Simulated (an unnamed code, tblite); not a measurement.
Removing and adding an electron: BCl2(NCO) (BCNCl₂O). Total charge 0; singlet. Geometry: r2SCAN-D4/def2-SVP. The unnamed code, gas phase; energy differences of separate SCF runs; the oxidised species was run as a doublet alone; the reduced species was run as a doublet alone.

```xyz
6

B     0.103    0.935    0.340
Cl   -1.325    1.937    0.555
Cl    1.687    1.596    0.720
N    -0.019   -0.379   -0.132
C    -0.158   -1.499   -0.542
O    -0.288   -2.590   -0.941
```

The xTB rows come from tblite.

**Question.** Estimate orbital energies and vertical ionisation energies and electron affinities at: GFN1-xTB; GFN2-xTB; PBE-D4/def2-TZVP; PBE-D4/def2-TZVPD; r2SCAN-D4/def2-TZVP; r2SCAN-D4/def2-TZVPD; PBE0-D4/def2-TZVP; PBE0-D4/def2-TZVPD.

**Answer.** 
```csv
level,−HOMO (eV),vertical IE (eV),−LUMO (eV),vertical EA (eV),HOMO–LUMO gap (eV),IE − EA (eV),remarks
GFN1-xTB,13.07,15.76,8.33,5.20,4.74,10.56,–
GFN2-xTB,12.14,15.17,8.25,5.07,3.88,10.11,–
PBE-D4/def2-TZVP,7.57,10.49,2.87,–,4.69,–,–
PBE-D4/def2-TZVPD,7.62,–,2.95,0.28,4.66,–,HOMO above zero (-1 doublet)
r2SCAN-D4/def2-TZVP,7.91,10.72,2.63,–,5.29,–,–
r2SCAN-D4/def2-TZVPD,7.94,–,2.68,0.29,5.26,–,HOMO above zero (-1 doublet)
PBE0-D4/def2-TZVP,9.00,11.04,2.00,–,7.00,–,–
PBE0-D4/def2-TZVPD,9.04,–,2.07,0.29,6.97,–,HOMO above zero (-1 doublet)
```

   A HOMO above zero means that the electron is unbound at that level or that self-interaction error raises the level; the energy of removing that electron tells which. Raw xTB energy differences between charge states are shifted by several eV; the methods need an empirical correction for them.

Cost (inputs of 6 atoms; wall time on Arm Neoverse V2), for example: r2SCAN-D4/def2-TZVPD single point in the unnamed code (2 runs), 4.5 to 9.5 s each on 4 threads. The times give a sense of scale. The hosts were shared, so the times are rough. The unnamed code was a development build.
